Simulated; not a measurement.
Consider the ligand exchange at a B–C bond: `B/C=C(\F)Cl` + H–F → `BF` + `C=C(F)Cl`.

Computed with an electronic-structure code on PBE0-D4/def2-TZVP structures; ΔE is electronic, products minus reactants. CCSD(T)/CBS is the MP2 limit (def2-TZVPP, def2-QZVPP) plus CCSD(T) − MP2 in def2-TZVPP, frozen cores. This one scheme is used for every species. DFT in def2-TZVPP. B3LYP here is the variant with VWN-RPA as its local correlation; programs differ in this. HSE06 is defined as in plane-wave codes.

Question: Is it downhill or uphill in electronic energy at CCSD(T)/CBS, and by how much? (Estimate.)

Answer: the program gave: Downhill: ΔE = -102.4 kJ/mol.

Question: What do these levels give: LDA (SPW92), PBE-D4, revPBE-D4, r2SCAN-D4, B3LYP-D4, ωB97X-V, ωB97M-V, PBE-QIDH, HSE06, HF/def2-TZVPP, HF/def2-QZVPP, MP2/def2-QZVPP? (Best estimate.)

Answer: Computed: LDA (SPW92) -93.6, PBE-D4 -94.6, revPBE-D4 -91.4, r2SCAN-D4 -100.6, B3LYP-D4 -106.3, ωB97X-V -108.9, ωB97M-V -107.2, PBE-QIDH -101.0, HSE06 -99.6, HF/def2-TZVPP -125.1, HF/def2-QZVPP -125.4, MP2/def2-QZVPP -98.4 kJ/mol.

Question: What do rigid-rotor, harmonic-oscillator terms from PBE0-D4/def2-TZVP frequencies (298.15 K, 1 bar) make of the CCSD(T)/CBS value? (Estimate.)

Answer: Computed: ΔZPE = +3.8 kJ/mol, ΔH = -101.0 kJ/mol, ΔS = 18 J/(mol·K), ΔG = -106.4 kJ/mol.

Largest T1 diagnostic among the species: 0.013.

At CCSD(T), def2-SVP lies −22.1 kJ/mol from the extrapolated value and def2-TZVPP −3.4 kJ/mol. Leaving LDA and LC-ωPBE aside and taking each functional with its dispersion term where it has one, the values, not all of them listed here, spread over 21.5 kJ/mol, from CAM-B3LYP-D4 to revPBE-D4. LDA lies +4.4 kJ/mol from PBE without D4.

Wall-clock times of runs on species here (2 to 8 atoms): revPBE-D4/def2-TZVPP single point (4 runs), 0.15 to 2.2 s each; B3LYP-D4/def2-TZVPP single point (4 runs), 0.25 to 4.5 s each; wB97X-V/def2-TZVPP single point (4 runs), 0.4 to 9.5 s each; PBE0-D4/def2-TZVP vibrational analysis (4 runs), 1.2 s to 2.2 min each. They ran on 2 threads of Arm Neoverse V2 (where recorded). Some hosts were shared with other jobs. The program was a development build.
